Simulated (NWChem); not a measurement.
```
        SMILES         formula       geometry optimised at
-  -----------  --------------  --------------------------
A  N[SiH](N)Br        SiN2H5Br  B3LYP/6-31G* (spherical d)
B      F[Si]Cl  SiClF, singlet         PBE-D3(BJ)/def2-SVP
C    OBO[SiH3]         BSiH5O2               PBE0/def2-SVP
D    N#CCB(F)F        C2H2BF2N               PBE0/def2-SVP
```

Problem. Rank by vertical ionisation energy (ΔSCF), lowest first, as NWChem gives it at B3LYP/aug-cc-pVDZ. Flexible species stand in one conformer each, which need not be the lowest.

Solution. A (9.64 eV), B (10.63 eV), C (11.15 eV), D (12.01 eV)
